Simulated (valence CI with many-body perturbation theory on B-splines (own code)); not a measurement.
Level structure of Th⁴⁹⁺

Computed by configuration interaction combined with many-body perturbation theory (CI+MBPT): five valence electrons over a frozen Dirac-Fock core [Kr], a basis of 7 s, 7 p, 8 d, 6 f, 4 g, 1 h functions for each j, with the one-electron correlation potential Σ1 (screened to all orders), the two-electron term Σ2, the three-electron term Σ3, Breit, model QED; selected single and double excitations, second order for the rest, scaled by the run's own slope (own B-spline code, finite nucleus).

The last digits are not significant, and no measured levels were compared; by estimate large intervals hold to a few tenths of a per cent, small ones and those within an open d or f shell to about a per cent. Excitations out of the core, of the other parity, are not computed and may begin above about 177 eV (a cautious bound); beyond it only levels of the ground parity were kept, without lifetimes.

Levels 1 to 37 of 37, with energies above the lowest level, (4d3/2^4 4d5/2) J=5/2. "Leading %" is the weight of the configuration and term that name the level; weights of strongly mixed levels are sums over their largest components and can fall short. In the jj column 3d3/2^4 stands for four electrons in 3d with j = 3/2. Lifetimes count E1, E2, E3, M1 and M2 decay at the calculated energies, and are blank where another channel may lead or the interval is too uncertain; long ones can be off by a factor of two.

```
No.  Configuration  Term     J  E (eV)  Leading %  Second component  Lifetime               Leading jj
  1            4d5    2D   5/2    0.00         27       23 % 4d5 4P               4d3/2^4 4d5/2 (98 %)
  2            4d5    6S   5/2   44.05         32       22 % 4d5 2F    721 ns   4d3/2^3 4d5/2^2 (97 %)
  3            4d5    4G   7/2   49.96         30       25 % 4d5 2F   1.57 μs   4d3/2^3 4d5/2^2 (99 %)
  4            4d5    4D   3/2   50.81         38       26 % 4d5 4P    739 ns   4d3/2^3 4d5/2^2 (99 %)
  5            4d5    2H  11/2   51.20         46       29 % 4d5 4G             4d3/2^3 4d5/2^2 (99 %)
  6            4d5    2G   9/2   53.67         35       23 % 4d5 4G   1.23 ms   4d3/2^3 4d5/2^2 (99 %)
  7            4d5    2D   5/2   55.54         38       23 % 4d5 4D   42.6 μs   4d3/2^3 4d5/2^2 (98 %)
  8            4d5    4P   1/2   57.58         36       35 % 4d5 2S    212 μs   4d3/2^3 4d5/2^2 (96 %)
  9            4d5    2F   7/2   57.62         40       36 % 4d5 2G   34.3 μs   4d3/2^3 4d5/2^2 (99 %)
 10            4d5    2D   3/2   66.81         65       17 % 4d5 4F   9.74 μs   4d3/2^3 4d5/2^2 (96 %)
 11            4d5    6S   5/2   93.35         38       26 % 4d5 2D    369 ns   4d3/2^2 4d5/2^3 (96 %)
 12            4d5    4D   7/2   98.02         52       42 % 4d5 4G    642 ns   4d3/2^2 4d5/2^3 (99 %)
 13            4d5    4G  11/2   98.76         51       49 % 4d5 2I    956 ns   4d3/2^2 4d5/2^3 (99 %)
 14            4d5    4G   9/2   99.51         64       34 % 4d5 2G    958 ns   4d3/2^2 4d5/2^3 (99 %)
 15            4d5    4D   1/2  101.49         79       18 % 4d5 2S    513 ns   4d3/2^2 4d5/2^3 (99 %)
 16            4d5    2I  13/2  101.82        100                              4d3/2^2 4d5/2^3 (100 %)
 17            4d5    4P   3/2  102.57         54       35 % 4d5 4F    389 ns   4d3/2^2 4d5/2^3 (98 %)
 18            4d5    2F   5/2  102.98         42       33 % 4d5 4D    687 ns   4d3/2^2 4d5/2^3 (98 %)
 19            4d5    2H   9/2  106.12         52       47 % 4d5 4F    608 ns  4d3/2^2 4d5/2^3 (100 %)
 20            4d5    2G   7/2  107.15         61       35 % 4d5 2F   1.93 μs   4d3/2^2 4d5/2^3 (99 %)
 21            4d5    4F   5/2  107.87         65       26 % 4d5 2D    563 ns   4d3/2^2 4d5/2^3 (99 %)
 22            4d5    2D   3/2  107.95         82       17 % 4d5 4D   1.46 μs   4d3/2^2 4d5/2^3 (96 %)
 23            4d5    4P   1/2  111.13         49       43 % 4d5 2P    792 ns   4d3/2^2 4d5/2^3 (93 %)
 24            4d5    2G   7/2  111.60         48       32 % 4d5 2F   1.14 μs   4d3/2^2 4d5/2^3 (98 %)
 25            4d5    2G   9/2  115.90         81       10 % 4d5 2H   2.09 μs   4d3/2^2 4d5/2^3 (99 %)
 26            4d5    2P   3/2  122.86         74       23 % 4d5 2D   2.01 μs   4d3/2^2 4d5/2^3 (98 %)
 27            4d5    2D   5/2  125.30         81        9 % 4d5 2F   1.24 μs   4d3/2^2 4d5/2^3 (97 %)
 28            4d5    4P   5/2  148.38         33       25 % 4d5 2F    250 ns     4d3/2 4d5/2^4 (98 %)
 29            4d5    2F   7/2  153.27         28       26 % 4d5 4F    363 ns     4d3/2 4d5/2^4 (99 %)
 30            4d5    4D   3/2  154.53         32       28 % 4d5 2D    293 ns     4d3/2 4d5/2^4 (99 %)
 31            4d5    2H  11/2  154.60         53       27 % 4d5 2I    469 ns     4d3/2 4d5/2^4 (99 %)
 32            4d5    2G   9/2  157.63         49       20 % 4d5 4F    510 ns     4d3/2 4d5/2^4 (98 %)
 33            4d5    2D   5/2  159.83         56       23 % 4d5 2F    466 ns     4d3/2 4d5/2^4 (97 %)
 34            4d5    2G   7/2  161.50         48       37 % 4d5 2F    505 ns     4d3/2 4d5/2^4 (99 %)
 35            4d5    2P   1/2  164.35         42       39 % 4d5 2S    499 ns     4d3/2 4d5/2^4 (96 %)
 36            4d5    2D   3/2  172.92         73       15 % 4d5 2P    406 ns     4d3/2 4d5/2^4 (97 %)
 37            4d5    2D   5/2  207.62         35       24 % 4d5 2F                     4d5/2^5 (98 %)
```

The ionisation energy to 4d4 3P_0 of the next ion comes out as 2739.1 eV (NIST: 2737 ± 4 eV (theoretical)). All 37 levels together are meant to be complete up to 177.14 eV.

Time and hardware: the calculation behind this took 7 min on one thread of Intel Xeon at 2.3 GHz. The host was shared with other jobs.
